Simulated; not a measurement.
Born–Oppenheimer molecular dynamics of AlGeH$_{7}$O (10 atoms, charge 0, multiplicity 1). It starts at the highest image of a converged band. Of that band: Neighbouring images differ by up to 1.9 eV, so the band resolves the path poorly. A vibrational analysis at the climbing image gives one clearly imaginary mode, 1422i cm⁻¹: a first-order saddle point.

Computed with RKS CAM-B3LYP-D4/def2-mTZVP.

```
ensemble                      : NVE (velocity Verlet)
time step                     : 0.5 fs
steps asked                   : 200
starting velocities drawn for : 300 K
seed                          : 5885
```

First frame:

```xyz
10
Properties=species:S:1:pos:R:3
Ge 0.015 -0.064 -0.073
H -0.541 0.899 1.527
H 1.090 -0.741 0.778
H 0.397 1.288 -0.679
H -0.237 -1.014 -1.276
O -1.881 -0.338 0.460
Al -3.354 -1.158 0.092
H -3.380 -2.087 -1.171
H -4.550 -0.895 1.073
H -1.500 0.371 1.258
```

Question: How far do the bonds stretch over the last three quarters of this one trajectory? (Pairs bonded in most of those frames.)

Answer: 
```json
{"bond": "Ge1–H3", "mean (Å)": "1.542", "spread (Å)": "0.018", "shortest": "1.51", "longest": "1.58"}
{"bond": "Ge1–H4", "mean (Å)": "1.540", "spread (Å)": "0.027", "shortest": "1.49", "longest": "1.59"}
{"bond": "Ge1–H5", "mean (Å)": "1.538", "spread (Å)": "0.023", "shortest": "1.50", "longest": "1.57"}
{"bond": "Ge1–O6", "mean (Å)": "1.783", "spread (Å)": "0.082", "shortest": "1.67", "longest": "1.92"}
{"bond": "H2–H10", "mean (Å)": "0.756", "spread (Å)": "0.061", "shortest": "0.67", "longest": "0.84"}
{"bond": "O6–Al7", "mean (Å)": "1.693", "spread (Å)": "0.054", "shortest": "1.58", "longest": "1.77"}
{"bond": "Al7–H8", "mean (Å)": "1.577", "spread (Å)": "0.024", "shortest": "1.54", "longest": "1.62"}
{"bond": "Al7–H9", "mean (Å)": "1.579", "spread (Å)": "0.007", "shortest": "1.56", "longest": "1.60"}
```

Mean temperature of the second half: 1899 K. The conserved energy stayed within 0.4 meV per atom of its start (net change -0.39 meV per atom), so the integration is sound. The kinetic energy rose, since the run started high on the potential surface and went downhill. It ends in pieces (AlGeH5O + H2), so much of that is their flight and rotation, not heat. A run of 0.1 ps of so small a system gives no equilibrium averages. The orbitals stay closed-shell, which can raise the energy where a bond breaks towards radicals; this wasn't checked here.

Run time: 6 min on 4 threads of Arm Neoverse V1 (shared host), peak memory 0.27 GiB.
